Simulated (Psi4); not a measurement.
PbS (SMILES [S]=[Pb]), singlet, geometry from GFN2-xTB (such geometries of metal compounds can be far from the true shape) (core potentials on Pb).

Here is a job for Psi4.
```
memory 2 GB

molecule {
0 1
Pb   -0.00000000   -0.00000000   -0.37651416
S     0.00000000    0.00000000    1.92963508
}

set {
  basis def2-svp
}

energy('bp86')
print_variables()
```

Q: What does this run give for the dipole moment, number of basis functions?

A: 
- dipole moment = 3.37 D
- number of basis functions = 44
